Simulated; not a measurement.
Species: C₂H₆NSi, SMILES `C=C[N+][SiH3]` (charge 1, multiplicity 3).

Q: Give a relaxed geometry from B3LYP-D3(BJ)/def2-TZVP.

A: One answer among several that fit: the end point of this relaxation (other conformers can exist; outside a Z-matrix the atoms follow the SMILES, hydrogens last).
Z-matrix (Å, degrees):
```
N
C 1 1.2776
H 2 1.0978 1 115.93
C 2 1.4018 3 119.55 1 179.94
H 4 1.0804 2 119.30 3 0.04
H 4 1.0812 5 119.78 2 -180.00
Si 1 1.7929 2 172.70 3 -0.82
H 7 1.4693 1 104.17 2 119.67
H 7 1.4694 8 115.72 1 -113.67
H 7 1.4766 8 114.67 9 -136.96
```
